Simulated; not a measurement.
`C[SiH]1CO1` + H–F → `F[SiH]1CO1` + CH₄ at 298.15 K and 1 bar (ligand exchange at the Si–C bond).

Program: an electronic-structure code. Geometries: PBE0-D4/def2-TZVP. ΔE: electronic, gas phase. CCSD(T)/CBS is the MP2 limit (def2-TZVPP, def2-QZVPP) plus CCSD(T) − MP2 in def2-TZVPP, frozen cores. This one scheme is used for every species.

```json
{"species": "`C[SiH]1CO1`", "CCSD(T)/CBS energy (Eh)": "-443.95856", "H − E (kJ/mol)": "216.0", "S (J/(mol·K))": "304.7"}
{"species": "H–F", "CCSD(T)/CBS energy (Eh)": "-100.39570", "H − E (kJ/mol)": "33.5", "S (J/(mol·K))": "173.6"}
{"species": "`F[SiH]1CO1`", "CCSD(T)/CBS energy (Eh)": "-503.94479", "H − E (kJ/mol)": "125.0", "S (J/(mol·K))": "285.6"}
{"species": "CH₄", "CCSD(T)/CBS energy (Eh)": "-40.46206", "H − E (kJ/mol)": "127.4", "S (J/(mol·K))": "186.2"}
```

H − E and S are ideal-gas, rigid-rotor, harmonic terms from PBE0-D4/def2-TZVP, for one conformer and one mirror image of each species. 1 Eh = 2625.50 kJ/mol, R = 8.31446 J/(mol·K).

Task: By hand: ΔE, ΔH, ΔS and ΔG.

Result: ΔE = (-503.94479) + (-40.46206) − (-443.95856) − (-100.39570) = -0.05259 Eh = -138.1 kJ/mol. Δ(H − E) = 125.0 + 127.4 − 216.0 − 33.5 = 2.9, so ΔH = -135.2 kJ/mol. ΔS = 285.6 + 186.2 − 304.7 − 173.6 = -6.5 J/(mol·K). ΔG = -135.2 − 298.15 × (-6.5)/1000 = -133.3 kJ/mol.

Task: By hand: the equilibrium constant, and the temperature at which ΔG would vanish if ΔH and ΔS stayed fixed.

Result: log₁₀ K = −ΔG/(RT ln 10) = 23.4. ΔG = 0 at ΔH/ΔS = 20800 K, far beyond where these terms or the molecules hold.

The number of gas molecules stays the same, so ΔS is small and ΔH decides. A doubt of 5 kJ/mol in ΔE shifts log₁₀ K by 0.9 here. Other conformers and mirror images would add mixing entropy, several J/(mol·K) or more a flexible species. These are equilibria of isolated gas molecules and say nothing of rates. Largest T1 diagnostic: 0.013 (customary marks: 0.02 for closed shells, 0.045 for open ones).

Wall times of runs on species here (2 to 10 atoms): PBE0-D4/def2-TZVPP single point (4 runs), 0.15 to 3.1 s each; CCSD(T)/def2-QZVPP single point (2 runs), 0.75 to 4.8 s each; PBE0-D4/def2-TZVP relaxation (4 runs), 0.76 to 23 s each; CCSD(T)/def2-TZVPP single point (4 runs), 0.25 s to 1.7 min each; MP2/def2-QZVPP single point (2 runs), 10 to 26 s each; PBE0-D4/def2-TZVP vibrational analysis (4 runs), 1.2 s to 2.3 min each. They ran on 2 threads of Arm Neoverse V2 (where recorded). Some hosts were shared, so the times are rough. The program was a development build.
